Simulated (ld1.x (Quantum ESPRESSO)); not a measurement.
**hydrogen: TM pseudisation with PBE, non-relativistic reference atom.**

* Element: H (Z = 1)
* Generator: ld1.x (Quantum ESPRESSO) 7.5
* Type: norm-conserving Troullier–Martins (Kleinman–Bylander form)
* Functional: PBE
* Relativity: non-relativistic
* Frozen core: none
* Valence charge: 1
* Reference configuration: 1s1
* Partial waves: 1s (bound): rc 1.50 bohr
* Local potential: the s channel
* Core correction: none

What the tests gave:

* Cutoffs needed: 18 Ry and 30 Ry (the cutoffs (Ry, on a coarse ladder) from which the occupation-weighted sum of valence levels, in a spherical-Bessel basis at the reference potential, stays within 10 and 1 mRy of its value at 400 Ry)
* Ghost test: no extra level below or beside the all-electron valence levels (s, p, d, f tested) (spherical-Bessel basis up to 400 Ry, 20 bohr box)

Generation and tests took about 1.6 s on one core of a shared server CPU.
